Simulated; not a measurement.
System: BNH₆ (charge 0, triplet). 
Structure (B3LYP-D3(BJ)/def2-TZVP minimum search):
```
B
H 1 1.1763
N 1 1.5349 2 123.86
H 3 1.0587 1 110.73 2 -59.02
H 3 1.0587 4 106.61 1 -120.53
H 3 1.0636 4 107.92 5 -115.71
H 1 1.2720 2 116.20 3 -149.92
H 7 1.1440 1 63.28 2 -104.34
```
Charge 0, spin multiplicity 3.

Basis-set convergence of Hartree-Fock and CCSD correlation energies (hartree) with the program. Correlated levels leave the core frozen; radicals and triplets are spin-unrestricted; no spin-orbit term is included. No relativistic terms.

```
basis        functions      E(HF)  E(corr, CCSD)
-----------  ---------  ---------  -------------
def2-SVPD           88  -82.36626       -0.34171
def2-TZVPPD        176          ?              ?
```

Task: What belongs in the gaps?

Result: 
- def2-TZVPPD, E(HF): -82.46752
- def2-TZVPPD, E(corr, CCSD): -0.38900
